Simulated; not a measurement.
The numbers below are computed, except where a source is named.
Correlation energies from several functionals, in hartree. Species: H 1s1; Cm+ [Rn] 5f7 7s2; B2+ [He] 2s1. Code: a radial shooting solver on a logarithmic mesh with Libxc functionals. Model: non-relativistic Kohn-Sham, PBE, spin-polarised, spherical densities, point nucleus. Every spin shell is full or empty, so the densities are truly spherical. Functionals are evaluated on that one density, not self-consistently.

| functional | H | Cm+ | B2+ |
|---|---|---|---|
| PW92 | -0.021956 | -10.091 | -0.18949 |
| PZ | -0.022096 | -10.095 | -0.18866 |
| Wigner | 0 | -5.0573 | -0.11104 |
| Chachiyo | -0.021983 | -9.9791 | -0.18594 |
| PBE | -0.0057073 | -6.0119 | -0.055411 |
| LYP | 0 | -5.1890 | -0.067173 |
| TPSS | 0 | -6.0098 | -0.053629 |
| SCAN | 0 | -6.0830 | -0.052952 |

Run times: 3 timed runs behind this needed 0.11 to 0.48 s of wall time each, on one thread (processor not recorded).
